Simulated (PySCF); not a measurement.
**Shieldings and the share of exact exchange**

Molecule: `O[SiH2][O][GeH3]`, GeH₆O₂Si.

Bonds (- single, = double, # triple, : aromatic): O1-Si2 1.666 Å, Si2-O3 1.642 Å, O3-Ge4 1.787 Å. O1 carries H5; Si2 carries H6, H7; Ge4 carries H8, H9, H10.

GIAO shieldings (ppm, equivalent atoms averaged) in PySCF 2.14 on the PBE0-D3(BJ)/def2-SVP geometry, basis pcSseg-2, gas phase, non-relativistic:

```tsv
functional	exact exchange (%)	σ(O1)	σ(O3)	σ(Si2)	σ(Ge4)
BLYP	0	275.1	287.9	348.3	1344.0
BP86	0	277.5	293.3	352.5	1350.9
PBE	0	277.5	293.4	352.3	1362.1
B3LYP	20	281.4	300.3	361.8	1393.4
mPW1PW91	25	285.0	307.1	370.1	1418.3
BHandHLYP	50	289.0	314.5	383.2	1468.7
HF	100	299.4	333.0	423.6	1592.2
```

**Question.** Fit each shielding as a line in the percentage of exact exchange.

**Answer.** σ(O1) = 277.2 + 0.23 x (rms 1.2 ppm); σ(O3) = 292.6 + 0.42 x (rms 2.5 ppm); σ(Si2) = 350.3 + 0.72 x (rms 2.3 ppm); σ(Ge4) = 1351.8 + 2.39 x (rms 6.1 ppm). The functionals also differ in their semilocal parts, which the line can't hold; Hartree–Fock has no correlation at all.

**Question.** What does the line predict for PBE0 (25 %), and what does the run give?

**Answer.** σ(O1): 282.9 predicted, 285.2 computed; σ(O3): 303.1 predicted, 307.5 computed; σ(Si2): 368.3 predicted, 370.1 computed; σ(Ge4): 1411.5 predicted, 1424.1 computed ppm.

Cost: 8 timed runs behind this (inputs of 10 atoms) needed 21 to 43 s of wall time each (median 31 s), on one thread of Arm Neoverse V1 or Arm Neoverse V2. Of these: HF/pcSseg-2 NMR shielding, 21 s; PBE0/pcSseg-2 NMR shielding, 28 s; BLYP/pcSseg-2 NMR shielding, 42 s; BP86/pcSseg-2 NMR shielding, 43 s. The times give a sense of scale, and aren't a controlled comparison. The hosts were shared with other jobs.
